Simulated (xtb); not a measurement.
C$_{2}$H$_{3}$O, charge -1, singlet, geometry from GFN2-xTB.

Here is a job for xtb.
```
$ xtb mol.xyz --gfn 1 --chrg -1 --etemp 5000 --json

# file mol.xyz
6

O      1.14119970     0.27275617    -0.37828883
C      0.01399973     0.30902939     0.19007090
H     -0.19132679     1.20747699     0.86167798
C     -1.01879722    -0.56413534     0.13347947
H     -1.93523585    -0.39299447     0.68579554
H     -0.97425000    -1.46589618    -0.46246509
```

Task: What does this run give for the HOMO-LUMO gap, total energy (a free energy at this electronic temperature), Mulliken partial charges in atom order?

Result: 
The HOMO-LUMO gap comes out as 5.20 eV, the total energy (a free energy at this electronic temperature) is -10.7226 Eh and the Mulliken partial charges in atom order comes out as O1 -0.74, C2 0.31, H3 -0.11, C4 -0.39, H5 -0.04, H6 -0.02.
